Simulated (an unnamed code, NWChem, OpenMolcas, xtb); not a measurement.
# Ligand exchange: CH3F + GaH(CH3)2 → HF + C3H9Ga

Gas-phase species: CH3F (fluoromethane) `CF`, singlet; GaH(CH3)2, singlet; HF (hydrogen fluoride), singlet; C3H9Ga `C[CH2][GaH][CH3]`, singlet. The partners trade CH3 for H: F–CH3 and C–H bonds give way to F–H and C–CH3.

Shapes, held fixed at every level: PBE0-D4/def2-TZVP. Flexible molecules stand in one conformer, not always the lowest. Programs: unnamed code, NWChem 7.3.0, OpenMolcas 26.06, xtb 6.7.1. A level may come from different programs for different species; with the same settings they agree closely. Electronic energies: no zero-point or thermal term.

| level | kind | ΔE (kJ/mol) | less CCSD(T)/def2-TZVPP |
| --- | --- | --- | --- |
| GFN2-xTB | semi-empirical | +34.7 | +75.1 |
| HF/def2-TZVPP | Hartree–Fock | -14.6 | +25.8 |
| SPW92/def2-TZVPP | LDA | -40.8 | -0.4 |
| PBE-D4/def2-TZVPP | GGA | -35.7 | +4.7 |
| PBE0/def2-SVP | global hybrid | -21.5 | +18.9 |
| B3LYP-D4/def2-TZVPP | global hybrid | -30.1 | +10.3 |
| wB97M-V/def2-TZVPP | range-separated hybrid | -33.6 | +6.8 |
| MP2/def2-SVP | perturbation theory | -40.5 | -0.1 |
| CCSD(T)/def2-TZVPP | coupled cluster or CI | -40.4 | 0.0 |

The highest level, CCSD(T)/def2-TZVPP, gives ΔE = -40.4 kJ/mol; the levels span -40.8 to +34.7. They disagree on the sign: 1 of 9 are positive. GFN2-xTB strays far from the other rows. The column of differences is taken from that level and isn't an error. No measured value is set beside it here. Relativity is left out for Ga. Outer-core shells of Ga are correlated, in sets that cover them unevenly.

Cost (wall time): CCSD(T)/def2-TZVPP single point in the unnamed code (4 runs, 2 to 13 atoms), 0.25 s to 3.1 min each on 2 to 4 threads. The times give a sense of scale. Some hosts were shared with other jobs. The unnamed code was a development build.
